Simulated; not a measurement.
Results of a calculation; reference values are marked as such.
S II, configuration [Ne] 3s2 3p3 (the NIST ground configuration).

Code: a radial shooting solver on a logarithmic mesh with Libxc functionals. Model: non-relativistic Kohn-Sham, r2SCAN, spin-unpolarised, spherical densities, point nucleus; meta-GGA in the generalised Kohn-Sham scheme.

Energy parts (eV):
| part | energy |
|---|---|
| total | -10819.272 |
| kinetic | 10805.970 |
| electron-nucleus | -25576.181 |
| Hartree | 4636.405 |
| exchange-correlation | -685.467 |

Orbitals (lengths in bohr, moments of r in powers of bohr; <r^-3> diverges for s and p1/2):
orbital  occ.  eigenvalue (eV)      <r>  <r^-3>   <1/r>
1s          2        -2422.985  0.09730       -   15.56
2s          2        -227.0936   0.4790       -   3.060
2p          6        -171.1112   0.4422   80.49   2.955
3s          2         -28.2077    1.653       -  0.8263
3p          3         -16.9660    1.894   6.214  0.7098

The highest occupied level is 3p at -16.966 eV. Summed over all electrons, <r^2> = 20.97 bohr^2, which gives a Langevin (diamagnetic) susceptibility term of -16.6 x 10^-6 cm^3/mol. Virial ratio -V/T = 2.00123. The density falls to 0.001 e/bohr^3 at r = 3.70 bohr. For comparison, the ionisation energy in NIST's Atomic Spectra Database is 23.338 eV (measured). In exact Kohn-Sham theory the highest level is minus the ionisation energy, but local and semilocal functionals leave it too shallow, through self-interaction and a potential that decays too fast; potentials with the right tail come closer.

Beside tabulated values, note that spin-unpolarised runs miss the spin-polarisation part of the exchange energy of open shells.

Cost: the calculation behind this needed 0.07 s of wall time on one thread (processor not recorded).
